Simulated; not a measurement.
Species: neutral californium. Configuration: [Rn] 5f10 7s1.75 6f0.25 (fractional occupations, a model configuration). Calculated with a radial shooting solver on a logarithmic mesh with Libxc functionals: scalar-relativistic Kohn-Sham, LDA (Slater exchange, Perdew-Wang correlation), spin-polarised, spherical densities, point nucleus; open shells are filled with parallel spins first (spin-orbit coupling, left out, can overturn this in heavy ions).

Local quantities along the radius. ELF = 1/(1 + alpha^2) is the electron localisation function; alpha = (tau - tau_W)/tau_unif compares the Pauli kinetic energy density with that of the uniform gas (summed over spins). tau is taken from the large components.

| r (bohr) | ELF | alpha |
|---|---|---|
| 0.000919 | 1.000 | 0.01876 |
| 0.001122 | 1.000 | 0.02105 |
| 0.00136 | 0.999 | 0.02387 |
| 0.001648 | 0.999 | 0.02757 |
| 0.002013 | 0.999 | 0.03279 |
| 0.002439 | 0.998 | 0.03975 |
| 0.002979 | 0.997 | 0.05015 |
| 0.003609 | 0.996 | 0.06499 |
| 0.004373 | 0.992 | 0.08776 |
| 0.005342 | 0.984 | 0.1261 |
| 0.006472 | 0.966 | 0.1880 |
| 0.007905 | 0.917 | 0.3003 |
| 0.009579 | 0.807 | 0.4883 |
| 0.01161 | 0.616 | 0.7899 |
| 0.01418 | 0.416 | 1.184 |
| 0.01718 | 0.335 | 1.408 |
| 0.02098 | 0.391 | 1.248 |
| 0.02542 | 0.548 | 0.9087 |
| 0.0308 | 0.695 | 0.6619 |
| 0.03762 | 0.747 | 0.5816 |
| 0.04558 | 0.676 | 0.6926 |
| 0.05568 | 0.476 | 1.048 |
| 0.06746 | 0.350 | 1.361 |
| 0.08174 | 0.443 | 1.122 |
| 0.09984 | 0.644 | 0.7429 |
| 0.121 | 0.696 | 0.6609 |
| 0.1478 | 0.517 | 0.9670 |
| 0.179 | 0.319 | 1.460 |
| 0.2169 | 0.452 | 1.102 |
| 0.2649 | 0.684 | 0.6793 |
| 0.321 | 0.687 | 0.6750 |
| 0.389 | 0.461 | 1.082 |
| 0.4751 | 0.301 | 1.523 |
| 0.5757 | 0.513 | 0.9750 |
| 0.7031 | 0.636 | 0.7559 |
| 0.852 | 0.538 | 0.9276 |
| 1.032 | 0.440 | 1.128 |
| 1.261 | 0.470 | 1.061 |
| 1.528 | 0.520 | 0.9599 |
| 1.866 | 0.454 | 1.097 |
| 2.261 | 0.281 | 1.601 |
| 2.74 | 0.157 | 2.321 |
| 3.346 | 0.177 | 2.155 |
| 4.054 | 0.384 | 1.266 |
| 4.952 | 0.679 | 0.6882 |
| 6 | 0.798 | 0.5030 |
| 7.27 | 0.761 | 0.5607 |
| 8.88 | 0.330 | 1.425 |
| 10.76 | 0.000 | 54.70 |
| 15.92 | 0.000 | 352.9 |
| 19.29 | 0.000 | 129.4 |
| 23.57 | 0.000 | 50.30 |
| 28.55 | 0.002 | 23.15 |
| 34.88 | 0.005 | 13.51 |
| 42.26 | 0.006 | 12.45 |
| 51.2 | 0.002 | 20.86 |
| 62.54 | 0.000 | 73.01 |

On this mesh the ELF has minima near r = 0.017, 0.067, 0.18, 0.48, 1.0, 2.7 bohr, which separate the shells, and maxima near 0.038 (0.75), 0.12 (0.70), 0.32 (0.69), 0.70 (0.64), 1.5 (0.52), 6.0 (0.80).

Self-consistent cycle (total energy in hartree, residual of the potential): 1: -32927.83027, 1e+01; 2: -32931.36636, 7e+00; 3: -32930.31258, 2e+00; 4: -32929.77148, 3e-01; 5: -32929.76304, 1e-01; 6: -32929.77194, 2e-02; 7: -32929.77297, 2e-03; 8: -32929.77304, 3e-03; 9: -32929.77305, 1e-04; 10: -32929.77307, 8e-04; 11: -32929.77307, 2e-04; 12: -32929.77307, 7e-05; 13: -32929.77307, 2e-05; 14: -32929.77307, 8e-06; 15: -32929.77307, 2e-06; 16: -32929.77307, 1e-06; 17: -32929.77307, 6e-08; 18: -32929.77307, 1e-07; 19: -32929.77307, 6e-09.

Timing: the run behind this needed 0.65 s of wall time on one thread (processor not recorded).
